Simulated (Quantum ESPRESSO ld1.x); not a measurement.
Task: Lr XIII, 91 electrons, occupied as [Rn] 5f4.75 7s0.25 (fractional occupations, a model configuration). Calculated with ld1.x of Quantum ESPRESSO 7.5: Dirac Kohn-Sham, Slater X-alpha with alpha = 1, spin-unpolarised, spherical densities, point nucleus; open shells are shared between the two j in proportion to 2j + 1. Some entries of the table are withheld. Estimate them.

| orbital | occ. | eigenvalue (eV) | <1/r> (bohr^-1) |
|---|---|---|---|
| 1s1/2 | 2 | -154661 | 155.0 |
| 2s1/2 | 2 | -30521.3 | 40.32 |
| 2p1/2 | 2 | -29556.7 | 40.12 |
| 2p3/2 | 4 | -22650.0 | 26.08 |
| 3s1/2 | 2 | -8196.28 | 14.40 |
| 3p1/2 | 2 | (1) | 14.26 |
| 3p3/2 | 4 | (2) | 10.52 |
| 3d3/2 | 4 | -5450.59 | (3) |
| 3d5/2 | 6 | -5142.49 | (4) |
| 4s1/2 | 2 | -2423.43 | 6.176 |
| 4p1/2 | 2 | (5) | 6.052 |
| 4p3/2 | 4 | (6) | 4.770 |
| 4d3/2 | 4 | -1447.23 | 4.605 |
| 4d5/2 | 6 | -1367.56 | 4.375 |
| 4f5/2 | 6 | -951.553 | 4.154 |
| 4f7/2 | 8 | -928.743 | 4.067 |
| 5s1/2 | 2 | -765.066 | 2.850 |
| 5p1/2 | 2 | -677.606 | 2.739 |
| 5p3/2 | 4 | -551.517 | 2.255 |
| 5d3/2 | 4 | -423.504 | 2.068 |
| 5d5/2 | 6 | -403.896 | 1.980 |
| 6s1/2 | 2 | -288.609 | 1.368 |
| 6p1/2 | 2 | (7) | 1.286 |
| 5f5/2 | 2.03571 | -252.707 | 1.662 |
| 5f7/2 | 2.71429 | -248.508 | 1.633 |
| 6p3/2 | 4 | (8) | 1.101 |
| 6d3/2 | 0 | (9) | 0.9715 |
| 6d5/2 | 0 | (10) | 0.9414 |
| 7s1/2 | 0.25 | -145.334 | 0.7555 |
| 7p1/2 | 0 | -131.461 | 0.7117 |
| 6f5/2 | 0 | -119.626 | 0.7663 |
| 7p3/2 | 0 | -118.724 | 0.6348 |
| 6f7/2 | 0 | -118.564 | 0.7584 |

Result: 
(1) 3p1/2 eigenvalue (eV): -7756.20
(2) 3p3/2 eigenvalue (eV): -6113.17
(3) 3d3/2 <1/r> (bohr^-1): 10.43
(4) 3d5/2 <1/r> (bohr^-1): 9.777
(5) 4p1/2 eigenvalue (eV): -2217.95
(6) 4p3/2 eigenvalue (eV): -1762.50
(7) 6p1/2 eigenvalue (eV): -255.443
(8) 6p3/2 eigenvalue (eV): -221.420
(9) 6d3/2 eigenvalue (eV): -175.163
(10) 6d5/2 eigenvalue (eV): -170.169

Timing: the calculation behind this took 0.86 s of wall time on one thread (processor not recorded).
